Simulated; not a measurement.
Values are calculated unless marked as measured or tabulated.
Kinetic energies: the exact non-interacting value of the Kohn-Sham orbitals and orbital-free approximations, as 100 (|E| - |E exact|)/|E exact|, negative where the magnitude is too small. Species: Kr3+ [Ar] 3d10 4s2 4p3; Zn+ [Ar] 3d10 4s1; Rn [Rn]; Og [Rn] 5f14 6d10 7s2 7p6; Sb44+ [He] 2s2 2p3. Code: a radial shooting solver on a logarithmic mesh with Libxc functionals. Model: non-relativistic Kohn-Sham, r2SCAN, spin-polarised, spherical densities, point nucleus; meta-GGA in the generalised Kohn-Sham scheme. Every spin shell is full or empty, so the densities are truly spherical. Functionals are evaluated on that one density, not self-consistently.

functional          Kr3+      Zn+       Rn       Og    Sb44+
exact (hartree)  2749.62  1777.86  21866.5  46323.2  4009.45
Thomas-Fermi       -5.87    -6.33    -4.49    -4.07    -7.93
TF + vW           +40.59   +43.06   +30.07   +26.99   +59.53
TF + vW/5          +3.42    +3.55    +2.42    +2.14    +5.57
LC94               +0.05    -0.08    +0.05    +0.03    -0.02
APBEK              +0.13    +0.01    +0.07    +0.04    +0.02
revAPBEK           +0.34    +0.25    +0.20    +0.15    +0.50
Thakkar            -0.47    -0.53    -0.78    -0.89    -0.19
Pearson            -1.06    -1.27    -0.79    -0.74    -2.52
LKT               +21.88   +23.40   +15.51   +13.76   +36.14
Ernzerhof          -0.36    -0.46    -0.45    -0.45    +0.81

Run times: 5 timed runs behind this took 0.08 to 0.34 s of wall time each (median 0.17 s), on one thread (processor not recorded).
